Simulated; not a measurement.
Zn, 30 electrons, occupied as [Ar] 3d10 4s2.

Calculated with a radial shooting solver on a logarithmic mesh with Libxc functionals: scalar-relativistic Kohn-Sham, BLYP, spin-polarised, spherical densities, finite nucleus; Fermi nuclear charge, rms radius 3.9283 fm.

Energy parts (eV):
total: -48882.115
kinetic: 49662.499
electron-nucleus: -117778.752
Hartree: 21190.212
exchange-correlation: -1956.074

Orbitals (lengths in bohr, moments of r in powers of bohr; <r^-3> diverges for s and p1/2; r(max) is where P^2 peaks):
1s: occ. 2; eigenvalue (eV) -9528.319; r(max) 0.03291; <1/r> 30.23; <r^2> 0.003405
2s: occ. 2; eigenvalue (eV) -1158.510; r(max) 0.1893; <1/r> 6.585; <r^2> 0.06038
2p: occ. 6; eigenvalue (eV) -1004.459; r(max) 0.1520; <1/r> 6.463; <r^2> 0.04820; <r^-3> 795.2
3s: occ. 2; eigenvalue (eV) -128.9520; r(max) 0.5878; <1/r> 2.090; <r^2> 0.5363
3p: occ. 6; eigenvalue (eV) -83.2148; r(max) 0.5917; <1/r> 1.936; <r^2> 0.6017; <r^-3> 103.1
3d: occ. 10; eigenvalue (eV) -10.0533; r(max) 0.5649; <1/r> 1.510; <r^2> 1.136; <r^-3> 9.459
4s: occ. 2; eigenvalue (eV) -5.9619; r(max) 2.081; <1/r> 0.4930; <r^2> 8.293
4p: occ. 0; eigenvalue (eV) -1.1080; r(max) 3.119; <1/r> 0.3011; <r^2> 24.35; <r^-3> 1.976

The highest occupied level is 4s at -5.962 eV. For comparison, the ionisation energy in NIST's Atomic Spectra Database is 9.394 eV (measured). In exact Kohn-Sham theory the highest level is minus the ionisation energy, but local and semilocal functionals leave it too shallow, through self-interaction and a potential that decays too fast; potentials with the right tail come closer. The electron density at the nucleus is 2.535e+04 e/bohr^3 (large components only).

Timing: the run behind this took 0.22 s of wall time on one thread (processor not recorded).
